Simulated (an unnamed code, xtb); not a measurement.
## Relative energy of two structures of GeH4SiSn

We compare a, a singlet given by its coordinates, with b, `[SiH3][GeH]=[Sn]`, a singlet. Both are isolated molecules in the gas phase, relaxed with PBE0-D3(BJ)/def2-SVP.

a (Å):

| atom | x (Å) | y (Å) | z (Å) |
| --- | --- | --- | --- |
| Ge | -1.0407 | -0.2310 | -0.4488 |
| Si | -2.2731 | 0.2516 | -2.4314 |
| Sn | -0.1705 | -1.3676 | 1.4961 |
| H | -1.8912 | 1.6313 | -2.8577 |
| H | -3.7428 | 0.2023 | -2.1672 |
| H | -1.9313 | -0.7163 | -3.5170 |
| H | -1.5380 | -1.7943 | -0.0499 |

Close contacts (Å): Ge1–Si2 2.38, Ge1–Sn3 2.41, Ge1–H7 1.69, Si2–H4 1.49, Si2–H5 1.49, Si2–H6 1.49, Sn3–H7 2.11.

b (Å):

```yaml
atoms:
  - { symbol: Ge, position_ang: [0.6939, -0.3082, -1.1362] }
  - { symbol: Si, position_ang: [-0.5055, 0.6548, -2.9409] }
  - { symbol: Sn, position_ang: [0.2756, -2.6449, -0.4456] }
  - { symbol: H, position_ang: [0.4070, 1.0825, -4.0471] }
  - { symbol: H, position_ang: [-1.4451, -0.3809, -3.4731] }
  - { symbol: H, position_ang: [-1.3043, 1.8423, -2.5043] }
  - { symbol: H, position_ang: [1.7076, 0.6604, -0.4904] }
```

Problem. Estimate E(b) − E(a) at the level CCSD(T)/def2-TZVP.

Solution. Too close to call at this level: CCSD(T)/def2-TZVP gives E(b) − E(a) = −0.038 eV.

How the difference moves with the method:

| level | geometry | E(b) − E(a) (eV) | departure from the last row (eV) | job, with rough time for the two |
| --- | --- | --- | --- | --- |
| PBE0-D3(BJ)/def2-SVP | PBE0-D3(BJ)/def2-SVP | −0.041 | −0.003 | optimisation, 66 s |
| HF/def2-TZVP | PBE0-D3(BJ)/def2-SVP | −0.359 | −0.321 | part of the CCSD(T) run |
| MP2/def2-TZVP | PBE0-D3(BJ)/def2-SVP | +0.084 | +0.122 | part of the CCSD(T) run |
| CCSD(T)/def2-TZVP | PBE0-D3(BJ)/def2-SVP | −0.038 |  | single point, 1.8 min |

The largest departure from CCSD(T)/def2-TZVP is that of HF/def2-TZVP, 0.321 eV. Levels run at GFN2-xTB geometries aren't shown.

With harmonic frequencies from PBE0-D3(BJ)/def2-SVP (ideal gas, rigid rotor, one conformer each, 200 K, 1 atm): on the last row, ΔE + ΔZPE = −0.010 eV. A mode under 50 cm⁻¹ makes harmonic enthalpies and free energies unreliable, so none is given.

The correlated steps freeze 18 core orbitals; the filled d shell of Ge and Sn is correlated, in a basis made for valence electrons. Atoms past krypton carry core potentials in the def2 sets and no spin–orbit term is included. Codes used: unnamed code; the last row on 2 threads of Intel(R) Xeon(R) Platinum 8259CL CPU @ 2.50GHz (Skylake/Cascade Lake) on a shared host.

12 timed runs behind this (inputs of 7 atoms), on 2 threads of Intel Xeon Platinum 8259CL (Skylake/Cascade Lake). The machines were shared with other jobs. The unnamed code was a development build.
